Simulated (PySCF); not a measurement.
# Working out the ionisation energy of At

At [Xe] 4f14 5d10 6s2 6p5 (2P) → At⁺ [Xe] 4f14 5d10 6s2 6p4 (3P). Calculation: PySCF 2.14, in aug-cc-pwCVTZ-PP with ECP60MDF (8s7p6d4f1g, 96 functions); a scalar-relativistic core potential. Frozen: 5s2 5p6 5d10. Energies in hartree (1 hartree = 27.21139 eV):

```csv
part,At (lower),At⁺ (upper)
UHF,-261.361135,-261.031402
CCSD correlation,-0.123357,-0.095460
(T),-0.004068,-0.002520
```

Q: What does Hartree-Fock give?

A: (-261.031402) − (-261.361135) = 0.329733 hartree = 8.972 eV.

Q: What do CCSD and CCSD(T) give?

A: The CCSD correlation energies differ by 0.027897 hartree = 0.759 eV and the triples by 0.001548 hartree = 0.042 eV, so CCSD gives 9.731 eV and CCSD(T) 9.773 eV.

Reference: 9.318 eV (measured; NIST Atomic Spectra Database, ionization energies), between the lowest levels; spin-orbit coupling is absent from the calculation.

What remains against the reference includes basis incompleteness, the frozen core and higher excitations.
